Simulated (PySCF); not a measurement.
**SiI2Cl2: computed shieldings and shifts**

SiI2Cl2, Cl2I2Si, point group C2v.

Geometry (Å), atoms numbered from 1 in this order:
```xyz
5

Si   -0.042   -0.020   -0.053
I    -0.100   -0.060    2.371
I     2.245   -0.029   -0.859
Cl   -1.002    1.657   -0.732
Cl   -1.027   -1.659   -0.789
```

GIAO calculations in PySCF 2.14.0 with density-fitted response routines on the PBE0-D3(BJ)/def2-SVP structure: isolated species, scalar relativity only through the core potential, equivalent atoms averaged; basis pcSseg-1 (def2-TZVP on I).

(1) Give the isotropic shieldings (ppm) with B3LYP, PBE0.

(2) And the chemical shifts, against references computed in the same way?

(3) Which part of the shielding of Cl4/Cl5 depends on the functional?

## Answers

(1) 
| atoms | environment | B3LYP | PBE0 |
| --- | --- | --- | --- |
| Cl4/Cl5 | chlorine bonded to Si | 636 | 657 |
| Si1 | silicon bonded to 2 Cl, 2 I | 261.9 | 282.9 |
| HOMO–LUMO gap (eV) | – | 5.35 | 5.84 |

(2) 
```
  atoms  nucleus, reference  B3LYP  PBE0
Cl4/Cl5      $^{35}$Cl, HCl    295   286
    Si1      $^{29}$Si, TMS   76.0  69.1
```

(3) Diamagnetic: B3LYP 1147, PBE0 1146 ppm; paramagnetic: B3LYP -511, PBE0 -489 ppm. The diamagnetic part, set mainly by inner electrons, hardly moves; the paramagnetic part goes with low-lying magnetically allowed excitations and carries the spread.

I is described by an effective core potential, so it has no shielding of its own here; spin–orbit effects on the atoms bonded to it, which can be large, are absent, and the values of these neighbours are rough.

Wall time of the runs with 5 atoms in the input: B3LYP/pcSseg-1 I:def2-TZVP NMR shielding, 15 s; PBE0/pcSseg-1 I:def2-TZVP NMR shielding, 19 s. They ran on one thread of Arm Neoverse V2. Each time covers all that its run computed. The hosts were shared, so the times are rough.
